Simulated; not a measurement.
Ca, configuration [Ne] 3s2 3p5 4s2 4p1 (not the ground configuration).

Calculated with a radial shooting solver on a logarithmic mesh with Libxc functionals: non-relativistic Kohn-Sham, PBE, spin-polarised, spherical densities, point nucleus; open shells are filled with parallel spins first.

Energy parts (hartree):
part                       energy
total                  -676.26935
kinetic                 675.60969
electron-nucleus      -1595.54250
Hartree                 279.09620
exchange-correlation    -35.43274

Orbitals (lengths in bohr, moments of r in powers of bohr):
1s up: occ. 1; eigenvalue (hartree) -144.7658; <1/r> 19.53
1s down: occ. 1; eigenvalue (hartree) -144.7540; <1/r> 19.54
2s up: occ. 1; eigenvalue (hartree) -15.48076; <1/r> 4.009
2s down: occ. 1; eigenvalue (hartree) -15.47101; <1/r> 4.009
2p up: occ. 3; eigenvalue (hartree) -12.68586; <1/r> 3.938
2p down: occ. 3; eigenvalue (hartree) -12.67144; <1/r> 3.937
3s up: occ. 1; eigenvalue (hartree) -2.02960; <1/r> 1.230
3s down: occ. 1; eigenvalue (hartree) -1.97582; <1/r> 1.226
3p up: occ. 3; eigenvalue (hartree) -1.32796; <1/r> 1.117
3p down: occ. 2; eigenvalue (hartree) -1.27718; <1/r> 1.112
4s up: occ. 1; eigenvalue (hartree) -0.21458; <1/r> 0.3694
4s down: occ. 1; eigenvalue (hartree) -0.19005; <1/r> 0.3704
4p up: occ. 1; eigenvalue (hartree) -0.10143; <1/r> 0.2937
4p down: occ. 0; eigenvalue (hartree) -0.07748; <1/r> 0.2889

The highest occupied level is 4p up at -2.760 eV. Summed over all electrons, <r^2> = 63.40 bohr^2, which gives a Langevin (diamagnetic) susceptibility term of -50.2 x 10^-6 cm^3/mol.

The run behind this took 0.13 s on one thread (processor not recorded).
